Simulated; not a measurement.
# One step, several reactants

1,2-elimination: in every member these bonds form or tighten: H–N; these break or loosen: Al–N, C–H. Only the spectator groups change.

Gas-phase electronic energies, without zero-point energy, by CCSD(T) at an estimated basis limit (MP2 extrapolated from triple and quadruple zeta, plus CCSD(T) − MP2 in triple zeta); the program, def2-TZVPP and QZVPP, frozen cores, on PBE0-D4/def2-TZVP structures. Extrapolation: Hartree–Fock as exp(−7.88 √X), correlation as X^−2.97. All energies, in eV, count from the reactant; the end structure is reached by relaxing down from the saddle. Brackets give SMILES, or, where every atom is bracketed, only which atoms are joined. Steps whose reference was doubtful or whose search ended elsewhere are left out.

| reactants | products | saddle | end structure |
| --- | --- | --- | --- |
| CH₅AlClN ([CH3][Al]([NH2])[Cl]) | CH₂AlCl ([CH2][Al][Cl]) + NH₃, still joined by a dative Al–N bond | 3.260 | 2.511 |
| C₂H₇AlClN ([CH3][NH][Al]([CH3])[Cl]) | CH₂AlCl ([CH2][Al][Cl]) + CH₅N ([CH3][NH2]), still joined by a dative Al–N bond | 3.139 | 2.328 |
| C₂H₈AlN ([CH3][Al]([CH3])[NH2]) | C₂H₅Al ([CH2][Al][CH3]) + NH₃, still joined by a dative Al–N bond | ? | 2.449 |
| C₂H₈AlN ([CH3][NH][AlH][CH3]) | CH₃Al ([CH2][AlH]) + CH₅N ([CH3][NH2]), still joined by a dative Al–N bond | 3.087 | 2.236 |

Q: What is the height of the saddle for C₂H₈AlN ([CH3][Al]([CH3])[NH2])? (Judge from chemistry; the value comes from the calculation.)

A: By the calculation: 3.168 eV relative to the reactant, between the members at 3.139 and 3.260.

No T1 diagnostic of these runs exceeds 0.013. The restricted Hartree–Fock reference is unstable towards an unrestricted one at one or more of these structures.

For scale, one of the runs: CCSD(T)/def2-TZVPP, 275 basis functions, launched by `dft run in.yaml --threads 8 --pin off --events-out ev --progress --plain --max-ram 19148MiB`. Time: 2.1 min of wall clock on 8 CPU threads of an Arm Neoverse V1; the host was shared. Peak host memory: 7.3 GiB.
